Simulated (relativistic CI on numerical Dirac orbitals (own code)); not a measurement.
# Slater and spin-orbit integrals, Hs LXXII

Method of calculation: Dirac-Coulomb-Breit CI, separate exchange-only KLI orbitals for each configuration, model QED (radiative potential, 1s self-energy scaled to tabulated hydrogen-like ionisation energies), unscaled Slater integrals (own radial code, finite nucleus).

Slater integrals F^k, G^k are unscaled and averaged over j, outside the closed core [Ar] 3d10; ζ comes from projecting the Hamiltonian with its Breit term on Σ l·s of the shell.

- 4s²4p⁶4d: ζ(4d) = 440530 cm⁻¹; <r>(4d) = 0.2425, <r^2>(4d) = 0.06748 (bohr units).
- 4s²4p⁶4f: ζ(4f) = 99162 cm⁻¹; <r>(4f) = 0.2204, <r^2>(4f) = 0.05461 (bohr units).
- 4s²4p⁵4d²: ζ(4p) = 3.9996e+06, F^2(4d,4d) = 407670, F^4(4d,4d) = 277780, F^2(4p,4d) = 405830, G^1(4p,4d) = 494250, G^3(4p,4d) = 317190, ζ(4d) = 439750 cm⁻¹; <r>(4p) = 0.2412, <r^2>(4p) = 0.06644, <r>(4d) = 0.2425, <r^2>(4d) = 0.06749 (bohr units).

Problem. Give the Racah parameters of the d shell in 4s²4p⁵4d².

Solution. B = F²/49 − 5F⁴/441 = 5170 cm⁻¹ and C = 35F⁴/441 = 22046 cm⁻¹.

Averages of the first 10 configurations, taken without configuration mixing, which lowers the lowest level and can move excited configurations by several eV; other configurations of the list can lie among them:

| Configuration | Parity | States | Average energy above the lowest level (eV) |
| --- | --- | --- | --- |
| 4s²4p⁶4d | even | 10 | 84.3 |
| 4s²4p⁶4f | odd | 14 | 504.8 |
| 4s²4p⁵4d² | odd | 270 | 710.7 |
| 4s²4p⁵4d4f | even | 840 | 1127.2 |
| 4s4p⁶4d² | even | 90 | 1434.1 |
| 4s4p⁶4d4f | odd | 280 | 1850.6 |
| 4s²4p⁶5s | even | 2 | 1488.6 |
| 4s²4p⁶5p | odd | 6 | 1815.7 |
| 4p⁶4d³ | even | 120 | 2792.2 |
| 4p⁵4d⁴ | odd | 1260 | 3413.8 |

Timing: the run behind this needed 2.5 s on one thread of Arm Neoverse N1. The host was shared, so the time is rough.
